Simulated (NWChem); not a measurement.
```csv
,SMILES,formula,geometry optimised at
A,O[Te][SeH],H2TeSeO,PBE-D3(BJ)/def2-SVP
B,[Br][SbH2],SbH2Br,PBE0/def2-SVP
C,OB(O)C(C)=O,C2H5BO3,PBE0/def2-SVP
D,[O+]#[C-]->[Au][F],CAuFO,PBE0/def2-SVP
```

**Question.** Rank by lowest singlet excitation energy, lowest first, as NWChem gives it at B3LYP/def2-SVP, full TDDFT; def2 core potentials past Kr. Flexible species stand in one conformer each, which need not be the lowest.

**Answer.** A (3.28 eV), C (3.90 eV), B (4.21 eV), D (5.08 eV)
